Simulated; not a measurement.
Values are calculated unless marked as measured or tabulated.
The lawrencium ion Lr+ inside a hard spherical wall (all orbitals vanish at R), configuration held at [Rn] 5f14 7s2 and not refilled when levels cross. Code: a radial shooting solver on a logarithmic mesh with Libxc functionals. Model: scalar-relativistic Kohn-Sham, LDA (Slater exchange, Perdew-Wang correlation), spin-unpolarised, spherical densities, finite nucleus; Fermi nuclear charge, rms radius 5.95 fm (estimated from 0.836 A^(1/3) + 0.57 fm). Eigenvalues in eV, with the zero of energy where the potential of the charges vanishes at infinity; a dash marks a level that is unbound or too diffuse for the functional's potential to be trusted. A positive occupied level is held by the wall or, in an anion where self-interaction has pushed it up, behind a barrier. The pressure on the wall is -dE/dV.

| R (bohr) | E (hartree) | kinetic (hartree) | e(6s) | e(6p) | e(5f) | e(7s) | e(6d, empty) | e(7p, empty) | pressure (GPa) |
|---|---|---|---|---|---|---|---|---|---|
| free | -37474.0293 | 46563.694 | -79.029 | -38.103 | -19.979 | -11.742 | -8.363 | -6.092 | 0 |
| 12 | -37474.0293 | 46563.694 | -79.029 | -38.103 | -19.979 | -11.742 | -8.363 | -6.086 | < 0.0001 |
| 10 | -37474.0292 | 46563.696 | -79.024 | -38.098 | -19.974 | -11.738 | -8.358 | -6.047 | 0.00271 |
| 7 | -37474.0222 | 46563.771 | -78.778 | -37.859 | -19.729 | -11.490 | -8.109 | -5.195 | 0.490 |
| 6 | -37474.0001 | 46563.946 | -78.318 | -37.419 | -19.271 | -10.923 | -7.613 | -3.780 | 2.61 |
| 5 | -37473.9152 | 46564.477 | -77.247 | -36.409 | -18.197 | -9.188 | -6.313 | -0.116 | 14.5 |
| 3.5 | -37473.0384 | 46568.932 | -71.976 | -31.463 | -12.667 | 3.800 | 1.491 | 22.149 | 303 |

Timing: 7 timed runs behind this took 0.18 to 0.2 s of wall time each (median 0.19 s), on one thread (processor not recorded).
